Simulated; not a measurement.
C₅H₁₄Si⁻, that is SiH2Me(nBu) with one electron more. The state is a doublet with charge -1. Geometry PBE-D4/def2-SVP, that of the neutral singlet.

```xyz
20

Si    1.2303   -1.6997   -0.1314
H     0.4580   -2.8755   -0.6811
H     2.2001   -1.2615   -1.2030
C     2.1836   -2.2286    1.4153
H     1.4897   -2.5742    2.2087
H     2.7764   -1.3844    1.8231
H     2.8833   -3.0585    1.1893
C     0.0289   -0.2800    0.2478
C    -0.7988    0.1964   -0.9568
C    -1.8095    1.3116   -0.6424
C    -1.1795    2.6344   -0.2015
H    -0.6469   -0.6153    1.0676
H     0.6260    0.5566    0.6740
H    -0.1134    0.5456   -1.7625
H    -1.3471   -0.6697   -1.3883
H    -2.4347    1.4877   -1.5450
H    -2.5109    0.9520    0.1440
H    -1.9501    3.4118   -0.0247
H    -0.6026    2.5264    0.7401
H    -0.4828    3.0250   -0.9733
```

At LDA (SPW92)/def2-TZVPD, PBE-D4/def2-TZVPD, PBE0-D4/def2-TZVPD the highest occupied level of the charge -1 doublet lies above zero (up to 2.27 eV). By energy differences it is unbound by 0.94 eV (vertical, against the charge 0 singlet, at PBE-D4/def2-TZVPD) and held by the finite basis.

Estimate the α-spin orbital energies around the gap (eV) with LDA (SPW92)/def2-TZVPD, PBE-D4/def2-TZVPD, PBE0-D4/def2-TZVPD.


```json
{"orbital": "HOMO−5", "LDA (SPW92)/def2-TZVPD": "-4.44", "PBE-D4/def2-TZVPD": "-4.48", "PBE0-D4/def2-TZVPD": "-5.90"}
{"orbital": "HOMO−4", "LDA (SPW92)/def2-TZVPD": "-4.36", "PBE-D4/def2-TZVPD": "-4.44", "PBE0-D4/def2-TZVPD": "-5.86"}
{"orbital": "HOMO−3", "LDA (SPW92)/def2-TZVPD": "-4.09", "PBE-D4/def2-TZVPD": "-4.10", "PBE0-D4/def2-TZVPD": "-5.34"}
{"orbital": "HOMO−2", "LDA (SPW92)/def2-TZVPD": "-4.05", "PBE-D4/def2-TZVPD": "-4.03", "PBE0-D4/def2-TZVPD": "-5.26"}
{"orbital": "HOMO−1", "LDA (SPW92)/def2-TZVPD": "-3.48", "PBE-D4/def2-TZVPD": "-3.44", "PBE0-D4/def2-TZVPD": "-4.66"}
{"orbital": "HOMO", "LDA (SPW92)/def2-TZVPD": "2.15", "PBE-D4/def2-TZVPD": "2.27", "PBE0-D4/def2-TZVPD": "2.12"}
{"orbital": "LUMO", "LDA (SPW92)/def2-TZVPD": "2.28", "PBE-D4/def2-TZVPD": "2.40", "PBE0-D4/def2-TZVPD": "2.81"}
{"orbital": "LUMO+1", "LDA (SPW92)/def2-TZVPD": "2.70", "PBE-D4/def2-TZVPD": "2.80", "PBE0-D4/def2-TZVPD": "3.26"}
{"orbital": "LUMO+2", "LDA (SPW92)/def2-TZVPD": "2.85", "PBE-D4/def2-TZVPD": "2.97", "PBE0-D4/def2-TZVPD": "3.43"}
{"orbital": "LUMO+3", "LDA (SPW92)/def2-TZVPD": "2.89", "PBE-D4/def2-TZVPD": "3.03", "PBE0-D4/def2-TZVPD": "3.58"}
{"orbital": "LUMO+4", "LDA (SPW92)/def2-TZVPD": "3.31", "PBE-D4/def2-TZVPD": "3.43", "PBE0-D4/def2-TZVPD": "3.95"}
{"orbital": "LUMO+5", "LDA (SPW92)/def2-TZVPD": "3.58", "PBE-D4/def2-TZVPD": "3.75", "PBE0-D4/def2-TZVPD": "4.36"}
{"orbital": "β HOMO", "LDA (SPW92)/def2-TZVPD": "-3.45", "PBE-D4/def2-TZVPD": "-3.41", "PBE0-D4/def2-TZVPD": "-4.64"}
{"orbital": "β LUMO", "LDA (SPW92)/def2-TZVPD": "2.42", "PBE-D4/def2-TZVPD": "2.56", "PBE0-D4/def2-TZVPD": "3.09"}
```

Timing: 3 timed runs behind this (inputs of 20 atoms) took 14 s to 3.4 min of wall time each, on 4 threads of Intel Xeon at 2.5 GHz. Among them: PBE-D4/def2-TZVPD single point, 33 s; PBE0-D4/def2-TZVPD single point, 3.4 min. Launch command: `dft run in.yaml --threads 4 --pin off --events-out ev --progress --plain --max-ram 4787MiB`. This isn't a like-for-like benchmark. The hosts were shared with other jobs. The program was a development build.
